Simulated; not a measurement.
Isolated molecules relaxed with PBE0-D4/def2-TZVP; ΔE leaves out vibrations. CCSD(T)/CBS is the MP2 limit (def2-TZVPP, def2-QZVPP) plus CCSD(T) − MP2 in def2-TZVPP, frozen cores. This one scheme is used for every species. DFT in def2-TZVPP. One conformer a species, not always the lowest.

Reaction (ligand exchange at the Si–O bond): `C[Si](O)(O)[SiH3]` + NH₃ → `C[Si](N)(O)[SiH3]` + H₂O

| level | ΔE (kJ/mol) |
| --- | --- |
| PBE0-D4 | 38.4 |
| ωB97M-V | 41.7 |
| r2SCAN | 44.1 |
| PBE0 | 40.5 |
| CCSD/def2-TZVPP | 42.8 |
| HF/def2-QZVPP | 50.3 |
| SCS-MP2/def2-QZVPP | 41.5 |
| HF/CBS(def2) | 50.3 |

Question: What does CCSD(T)/CBS give? (Estimate.)

Answer: the program gave: +39.5 kJ/mol. The listed levels differ from it by -1.1, 2.2, 4.6, 1.0, 3.3, 10.8, 2.0, 10.8 kJ/mol.

Largest T1 diagnostic among the species: 0.012.

The D4 term adds −3.7 kJ/mol with B3LYP and −2.1 kJ/mol with PBE0; it sums over pairs of atoms, weighted by their polarisabilities, and B3LYP, whose exchange is more repulsive, gets the larger term. In def2-TZVPP, CCSD(T) changes the Hartree–Fock value by −8.6 kJ/mol (the triples alone add −1.0 kJ/mol) and MP2 changes it by −10.0 kJ/mol.

B3LYP here is the variant with VWN-RPA as its local correlation; programs differ in this.

CCSD(T)/CBS has its own doubt, a few kJ/mol and more with outer-core shells, so smaller differences from it don't rank the levels.

Wall-clock times of runs on species here (3 to 14 atoms): B97M-V/def2-TZVPP single point (2 runs), 0.55 to 1.2 s each on 2 threads; PBE0-D4/def2-TZVP relaxation (4 runs), 0.8 to 56 s each on 2 threads, plus one NVIDIA H100 GPU for 2 of the runs. The processor was AMD EPYC 7R13 (where recorded). Some hosts and some GPUs were shared, so the times are rough. The program was a development build.
